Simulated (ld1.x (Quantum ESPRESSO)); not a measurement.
Results of a calculation; reference values are marked as such.
**Pseudopotentials across the periodic table**

Generated with ld1.x 7.5 (TM, RRKJ, ultrasoft, PAW), atompaw 4.2 or ONCVPSP 4.0.1. The cutoff is in Ry: for ld1.x and atompaw files where the sum of valence levels is converged to 10 mRy in a Bessel basis, for ONCV files where the hardest occupied wave has 1 mHa per electron of residual kinetic energy. The error is the largest all-electron minus pseudo excitation energy over each file’s own test configurations (ionisations up to +4, promotions, holes and added fractions of an electron), all of which were solved. The labels leave out finer settings (local radius, basis sizes, second energies), which also bear on the numbers. Spin-polarised tests are not counted. The rows are a selection from randomly drawn settings: files with unsolved tests, undetermined cutoffs or missed reference levels are left out.

A true bound ghost makes a file unfit for plane-wave use even where its test errors are small: the radial tests pick states by their node count and pass the ghost by.

| element | potential | cutoff (Ry) | largest error (meV) | bound ghosts |
| --- | --- | --- | --- | --- |
| Al | TM, PBE, scalar-relativistic, rc 2.35/2.70/2.50 (spd), local p, core correction no, reference 3s1.5 3p1.5 | 8 | +22 | none |
| Br | TM semilocal, BP86, scalar-relativistic, rc 1.50/1.40/1.05 (spd), local s, core correction no, reference 3d10 4s1.5 4p5.5 | 260 | +21 | none |
| Sb | RRKJ, PBE, scalar-relativistic, rc 2.00/1.65/1.65 (spd), local s, core correction yes, reference 4d10 5s2 5p3 | 70 | -217 | p |
| Po | TM, PBE, scalar-relativistic, rc 1.90/2.05/1.75 (spd), local p, core correction no, reference 6s2 6p2 | 30 | +136 | d |

Fill in the row for Bi: TM, PBE, scalar-relativistic, rc 1.60/2.40/1.65 (spd), local s, core correction yes, reference 5d10 6s2 6p3.

cutoff 60 Ry, largest error -144 meV, bound ghosts: none.

Fill in the row for Pb: TM, LDA (PZ), scalar-relativistic, rc 1.90/1.90/1.70 (spd), local smoothed, core correction yes, reference 5d10 6s2 6p2.

cutoff 55 Ry, largest error -121 meV, bound ghosts: s, p.

Cost: 6 timed runs behind this took 1.1 to 2.8 s of wall time each (median 1.7 s), on one thread (processor not recorded).
